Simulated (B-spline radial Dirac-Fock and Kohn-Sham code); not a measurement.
## The M5-N67N67 Auger spectrum of Cm³⁺

System: Cm³⁺, [Rn] 5f7, inside a Watson sphere of charge -3 and radius 2.7 Å (a model of the Madelung potential; inside it an electron's potential energy is raised by 16.0 eV).

The run's input, task.json:

```json
{"items": [{
  "Z": 96,
  "q": 3,
  "cfg": [[1, 0, 2], [2, 0, 2], [2, 1, 6], [3, 0, 2], [3, 1, 6], [3, 2, 10], [4, 0, 2], [4, 1, 6], [4, 2, 10], [4, 3, 14], [5, 0, 2], [5, 1, 6], [5, 2, 10], [5, 3, 7], [6, 0, 2], [6, 1, 6]],
  "A": 247,
  "rrms": 5.8153,
  "watson": [-3, 2.7],
  "do": ["binding", "quiet", "double"]
}]}
```

Launch: `python xray_run.py task.json out`

Level of theory: Dirac-Fock (average of configuration) total-energy differences with a finite nucleus, the Breit interaction including its frequency dependence, and self-energy and vacuum-polarisation corrections; a radial atomic solver. The two-hole levels come from diagonalising the Coulomb interaction among the jj configurations; intensities are independent-particle Coulomb rates. Kinetic energies are from the vacuum level. Correlation and solid-state effects are left out. Open outer shells are spectators and are not coupled to the holes.

```
kinetic energy (eV)  J  leading jj holes (weight)  leading LS term (weight)  intensity (%)
             2960.2  0                N6N6 (0.94)                ¹S0 (0.67)            0.2
             2973.2  2                N6N6 (0.94)                ¹D2 (0.47)            1.0
             2978.6  4                N6N6 (0.99)                ³H4 (0.67)            0.7
             2982.4  1                N6N7 (1.00)                ³P1 (1.00)            0.3
             2984.2  6                N6N7 (0.97)                ¹I6 (0.95)           42.8
             2985.9  2                N6N7 (0.91)                ³P2 (0.57)            1.4
             2990.3  0                N7N7 (0.94)                ³P0 (0.67)            0.5
             2991.2  3                N6N7 (1.00)                ³F3 (1.00)            2.8
             2991.7  4                N6N7 (0.99)                ³F4 (0.36)            6.6
             2993.7  5                N6N7 (1.00)                ³H5 (1.00)            9.2
             2999.6  2                N7N7 (0.96)                ¹D2 (0.52)            3.6
             3005.4  4                N7N7 (1.00)                ³F4 (0.60)            9.2
             3007.0  6                N7N7 (0.97)                ³H6 (0.95)           21.7
```

The strongest line, by its leading LS label ¹I6, lies at 2984.2 eV. The mean weight of the leading component is 0.97 in jj and 0.73 in LS coupling, so jj labels describe these levels better.

Values without a named source are computed, but for edge energies of neutral atoms, which are taken from tables.
